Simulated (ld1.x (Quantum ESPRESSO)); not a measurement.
Pseudopotential generation for Ra: TM, LDA (PZ), scalar-relativistic.

ld1.x (Quantum ESPRESSO) 7.5 input, shortened:

```
&input
   title='Ra', zed=88., rel=1, dft='PZ', iswitch=3,
   config='[Rn] 6d0 7s2 7p0'
 /
 &inputp
   pseudotype=2, tm=.true., lloc=0,
   nlcc=.true., rcore=2.55
 /
3
7P  2  1   0.00   0.00  4.20  4.20  0.0
6D  3  2   0.00   0.00  4.20  4.20  0.0
7S  1  0   2.00   0.00  3.55  3.55  0.0
 &test
   configts(1)='6d0 7s2 7p0'
 /
```

All-electron outer shells of the reference configuration (LDA (PZ), scalar-relativistic, ld1.x):

```json
{"shell": "6s", "level (eV)": "-35.18", "outermost node (bohr)": "0.86", "outermost maximum (bohr)": "1.51"}
{"shell": "6p", "level (eV)": "-16.70", "outermost node (bohr)": "0.98", "outermost maximum (bohr)": "1.84"}
{"shell": "7s", "level (eV)": "-3.42", "outermost node (bohr)": "1.99", "outermost maximum (bohr)": "4.00"}
{"shell": "6d", "level (eV)": "-1.44", "outermost node (bohr)": "1.22", "outermost maximum (bohr)": "3.03"}
{"shell": "7p", "level (eV)": "-1.06", "outermost node (bohr)": "2.56", "outermost maximum (bohr)": "5.74"}
```

Calculated quality:

```
Cutoffs needed           : 6 Ry and 8 Ry (the cutoffs (Ry, on a coarse ladder) from which the occupation-weighted sum of valence levels, in a spherical-Bessel basis at the reference potential, stays within 10 and 1 mRy of its value at 400 Ry)
Ghost test               : no extra level below or beside the all-electron valence levels (p, d, s, f tested) (spherical-Bessel basis up to 400 Ry, 20 bohr box)
Largest excitation error : -31 meV (all-electron minus pseudo) for 6d0 7s0 7p2, out of 7 test configurations
```

Generation and tests took about 1.8 s on one core of a shared server CPU.
